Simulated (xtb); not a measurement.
Relaxation of Sb2Cl4 (start arrangement: direct bond, ends eclipsed). Method: GFN2-xTB as run in xtb 6.7.1.

```bash
xtb start.xyz --gfn 2 --chrg 0 --uhf 0 --ohess vtight --cycles 600 --iterations 500
```

```xyz
6

Sb    -0.429544    -0.910525    -0.958403
Sb     0.429544     0.910525     0.958403
Cl    -0.912067    -0.164433    -3.198610
Cl    -0.691769    -3.235298    -0.379887
Cl     0.691769     3.235298     0.379887
Cl     0.912067     0.164433     3.198610
```

Output (shortened; the SCF iterations and orbital energies before the [...] belong to the start geometry, gap 0.85 eV, and what follows it to the end geometry, gap 0.38 eV):

```
   -------------------------------------------------
          |                Calculation Setup                |
           -------------------------------------------------

          program call               : xtb start.xyz --gfn 2 --chrg 0 --uhf 0 --ohess vtight --cycles 600 --iterations 500
          coordinate file            : start.xyz


           -------------------------------------------------
          |                 G F N 2 - x T B                 |
           -------------------------------------------------

        Reference                      10.1021/acs.jctc.8b01176
      * Hamiltonian:
        H0-scaling (s, p, d)           1.850000    2.230000    2.230000
        zeta-weighting                 0.500000
      * Dispersion:
        s8                             2.700000
        a1                             0.520000
        a2                             5.000000
        s9                             5.000000
      * Repulsion:
        kExp                           1.500000    1.000000
        rExp                           1.000000
      * Coulomb:
        alpha                          2.000000
        third order                    shell-resolved
        anisotropic                    true
        a3                             3.000000
        a5                             4.000000
        cn-shift                       1.200000
        cn-exp                         4.000000
        max-rad                        5.000000


          ...................................................
          :                      SETUP                      :
          :.................................................:
          :  # basis functions                  60          :
          :  # atomic orbitals                  54          :
          :  # shells                           18          :
          :  # electrons                        38          :
          :  max. iterations                   500          :
          :  Hamiltonian                  GFN2-xTB          :
          :  restarted?                      false          :
          :  GBSA solvation                  false          :
          :  PC potential                    false          :
          :  electronic temp.          300.0000000     K    :
          :  accuracy                    1.0000000          :
          :  -> integral cutoff          0.2500000E+02      :
          :  -> integral neglect         0.1000000E-07      :
          :  -> SCF convergence          0.1000000E-05 Eh   :
          :  -> wf. convergence          0.1000000E-03 e    :
          :  Broyden damping             0.4000000          :
          :  net charge                          0          :
          :  unpaired electrons                  0          :
          ...................................................

 iter      E             dE          RMSdq      gap      omega  full diag
   1    -22.7936172 -0.227936E+02  0.124E+01    0.93       0.0  T
   2    -22.8067189 -0.131018E-01  0.105E+01    0.89       1.0  T
   3    -22.7996964  0.702249E-02  0.340E+00    0.89       1.0  T
   4    -22.8097583 -0.100619E-01  0.128E+00    0.85       1.0  T
   5    -22.7986799  0.110784E-01  0.270E+00    0.87       1.0  T
   6    -22.8100761 -0.113962E-01  0.647E-01    0.86       1.0  T
   7    -22.8106980 -0.621908E-03  0.255E-01    0.85       1.0  T
   8    -22.8106737  0.242617E-04  0.234E-01    0.85       1.0  T
   9    -22.8107658 -0.920468E-04  0.125E-01    0.85       1.0  T
  10    -22.8107936 -0.278121E-04  0.264E-02    0.85       1.5  T
  11    -22.8107941 -0.520616E-06  0.297E-03    0.85      13.7  T
  12    -22.8107941  0.168018E-07  0.442E-03    0.85       9.2  T
  13    -22.8107941 -0.260588E-07  0.197E-03    0.85      20.7  T
  14    -22.8107941 -0.633033E-08  0.854E-05    0.85     477.9  T
  15    -22.8107941  0.113509E-10  0.121E-04    0.85     338.7  T

   *** convergence criteria satisfied after 15 iterations ***

         #    Occupation            Energy/Eh            Energy/eV
      -------------------------------------------------------------
         1        2.0000           -1.0719668             -29.1697
       ...           ...                  ...                  ...
        13        2.0000           -0.4544997             -12.3676
        14        2.0000           -0.4515702             -12.2878
        15        2.0000           -0.4487157             -12.2102
        16        2.0000           -0.4484436             -12.2028
        17        2.0000           -0.4475161             -12.1775
        18        2.0000           -0.4109128             -11.1815
        19        2.0000           -0.3785856             -10.3018 (HOMO)
        20        0.0000           -0.3474063              -9.4534 (LUMO)
        21                         -0.3081635              -8.3856
        22                         -0.2730828              -7.4310
        23                         -0.2190658              -5.9611
[...]
        54                          1.6896679              45.9782
      -------------------------------------------------------------
                  HL-Gap            0.0138141 Eh            0.3759 eV
             Fermi-level           -0.3545679 Eh           -9.6483 eV

     #   Z          covCN         q      C6AA      α(0)
     1  51 Sb       2.252     0.361   384.494    38.129
     2  51 Sb       2.252     0.361   384.495    38.129
     3  17 Cl       0.816    -0.181   104.729    15.655
     4  17 Cl       0.816    -0.181   104.729    15.655
     5  17 Cl       0.816    -0.181   104.727    15.655
     6  17 Cl       0.816    -0.181   104.727    15.655

 Mol. C6AA /au·bohr⁶  :       6354.342379
 Mol. C8AA /au·bohr⁸  :     445117.271122
 Mol. α(0) /au        :        138.879691


Wiberg/Mayer (AO) data.
largest (>0.10) Wiberg bond orders for each atom

 ---------------------------------------------------------------------------
     #   Z sym  total        # sym  WBO       # sym  WBO       # sym  WBO
 ---------------------------------------------------------------------------
     1  51 Sb   3.386 --     3 Cl   1.201     4 Cl   1.201     2 Sb   0.890
     2  51 Sb   3.386 --     6 Cl   1.201     5 Cl   1.201     1 Sb   0.890
     3  17 Cl   1.293 --     1 Sb   1.201
     4  17 Cl   1.293 --     1 Sb   1.201
     5  17 Cl   1.293 --     2 Sb   1.201
     6  17 Cl   1.293 --     2 Sb   1.201
 ---------------------------------------------------------------------------

Topologies differ in total number of bonds
Writing topology from bond orders to xtbtopo.mol

molecular dipole:
                 x           y           z       tot (Debye)
 q only:        0.000       0.001       0.001
   full:        0.000       0.001       0.001       0.003
molecular quadrupole (traceless):
                xx          xy          yy          xz          yz          zz
 q only:       11.014      -5.501      -5.338      -6.714      -7.333      -5.676
  q+dip:       11.032      -5.209      -5.417      -6.479      -6.293      -5.616
   full:       12.228      -5.639      -6.035      -7.073      -6.508      -6.193

           -------------------------------------------------
          |                Geometry Summary                 |
           -------------------------------------------------

      molecular mass/u    :      385.3313177
   center of mass at/Å    :        0.0000209       0.0000365       0.0000382
  moments of inertia/u·Å² :        0.4423682E+03   0.2100601E+04   0.2542969E+04
rotational constants/cm⁻¹ :        0.3810770E-01   0.8025148E-02   0.6629115E-02

           -------------------------------------------------
          |               Frequency Printout                |
           -------------------------------------------------
 projected vibrational frequencies (cm⁻¹)
eigval :       -0.00    -0.00    -0.00    -0.00    -0.00     0.00
eigval :      -62.92   -38.07   -14.87    24.12    60.99    98.17
eigval :      100.37   117.53   299.43   299.54   311.95   320.85
 reduced masses (amu)
   1: 45.17   2: 80.78   3: 87.33   4: 67.16   5: 63.63   6: 80.62   7: 67.22   8: 77.29
   9: 45.56  10: 35.45  11: 65.69  12: 95.29  13: 48.08  14: 71.82  15: 57.72  16: 57.45
  17: 54.59  18: 55.15
 IR intensities (km·mol⁻¹)
   1:  0.00   2:  0.00   3:  0.00   4:  0.00   5:  0.00   6:  0.00   7:  4.24   8:  0.00
   9:  0.38  10:  0.01  11:  0.00  12:  0.00  13:  4.39  14:  0.00  15: 32.00  16: 57.47
  17:245.47  18:  0.01
 Raman intensities (Ä⁴*amu⁻¹)
   1:  0.00   2:  0.00   3:  0.00   4:  0.00   5:  0.00   6:  0.00   7:  0.00   8:  0.00
   9:  0.00  10:  0.00  11:  0.00  12:  0.00  13:  0.00  14:  0.00  15:  0.00  16:  0.00
Molecule has the following symmetry elements: (i) 3*(C2) 3*(sigma)
It seems to be the D2h point group
  17:  0.00  18:  0.00
 output can be read by thermo (or use thermo option).
 writing <g98.out> molden fake output.
 recommended (thermochemical) frequency scaling factor: 1.0
           -------------------------------------------------
          |             Thermodynamic Functions             |
           -------------------------------------------------

d2h symmetry found (for desy threshold:  0.10E+00) used in thermo
 inverting freq            3   14.872145754333344

          ...................................................
          :                      SETUP                      :
          :.................................................:
          :  # frequencies                          10      :
          :  # imaginary freq.                       2      :
          :  linear?                             false      :
          :  only rotor calc.                    false      :
          :  symmetry                              d2h      :
          :  rotational number                       4      :
          :  scaling factor                  1.0000000      :
          :  rotor cutoff                   50.0000000 cm⁻¹ :
          :  imag. cutoff                  -20.0000000 cm⁻¹ :
          :.................................................:

    mode    ω/cm⁻¹     T·S(HO)/kcal·mol⁻¹    T·S(FR)/kcal·mol⁻¹   T·S(vib)
   ------------------------------------------------------------------------
       1     14.87    -2.15340 (  0.78%)    -1.41556 ( 99.22%)    -1.42129
       2     24.12    -1.86704 (  5.14%)    -1.27235 ( 94.86%)    -1.30291
       3     60.99    -1.31930 ( 68.88%)    -0.99765 ( 31.12%)    -1.21921
       4     98.17    -1.04062 ( 93.70%)    -0.85664 (  6.30%)    -1.02902
       5    100.37    -1.02774 ( 94.20%)    -0.85008 (  5.80%)    -1.01744
       6    117.53    -0.93637 ( 96.83%)    -0.80334 (  3.17%)    -0.93215
       7    299.43    -0.42340 ( 99.92%)    -0.52631 (  0.08%)    -0.42348
       8    299.54    -0.42321 ( 99.92%)    -0.52620 (  0.08%)    -0.42329
   ------------------------------------------------------------------------

   temp. (K)  partition function   enthalpy   heat capacity  entropy
                                   cal/mol     cal/K/mol   cal/K/mol   J/K/mol
 298.15  VIB  0.230E+05             4034.018     16.035     28.716
         ROT  0.928E+06              888.752      2.981     30.288
         INT  0.213E+11             4922.771     19.016     59.004
         TR   0.732E+28             1481.254      4.968     43.719
         TOT                        6404.0246    23.9840   102.7229   429.7926

       T/K    H(0)-H(T)+PV         H(T)/Eh          T*S/Eh         G(T)/Eh
   ------------------------------------------------------------------------
    298.15    0.102055E-01    0.139595E-01    0.488070E-01   -0.348475E-01
   ------------------------------------------------------------------------

         :::::::::::::::::::::::::::::::::::::::::::::::::::::
         ::                  THERMODYNAMIC                  ::
         :::::::::::::::::::::::::::::::::::::::::::::::::::::
         :: total free energy         -22.859138754296 Eh   ::
         ::.................................................::
         :: total energy              -22.824291282846 Eh   ::
         :: zero point energy           0.003754029336 Eh   ::
         :: G(RRHO) w/o ZPVE           -0.038601500785 Eh   ::
         :: G(RRHO) contrib.           -0.034847471450 Eh   ::
         :::::::::::::::::::::::::::::::::::::::::::::::::::::
imag cut-off (cm-1) :    5.00
 found            3  significant imaginary frequencies
 writing imag mode distorted coords to xtbhess.xyz
 for further optimization.

optimized geometry written to: xtbopt.xyz


           -------------------------------------------------
          | TOTAL ENERGY              -22.824291282846 Eh   |
          | TOTAL ENTHALPY            -22.810331790737 Eh   |
          | TOTAL FREE ENERGY         -22.859138754296 Eh   |
          | GRADIENT NORM               0.000179743429 Eh/α |
          | HOMO-LUMO GAP               0.375900537273 eV   |
           -------------------------------------------------
```

Outcome: the network of the start is kept, and the end is planar, 5 bonds (4 Cl with 1 neighbour, 2 Sb with 3 neighbours); saddle of order 2, 63i, 38i cm⁻¹ (smaller imaginary values count as noise). Spin–orbit coupling is left out, which matters for heavy atoms. The symmetry of the start probably held the run here. Following the imaginary modes down leads 40.5 kcal/mol lower, to a very flat minimum (lowest mode 17 cm⁻¹; its symmetry is not resolved) (network as at the start; three-dimensional, 5 bonds (4 Cl with 1 neighbour, 2 Sb with 3 neighbours) [Cl][Sb]([Cl])[Sb]([Cl])[Cl]; C2h). Bonds are judged by distance (1.2 times the sum of covalent radii, 1.32 for bridging hydrogen, 1.5 where pieces are held stiffly; atoms across a flat four-ring of two O, N, S or halogen bridges, and doubly bridged s-block atoms, are not joined).
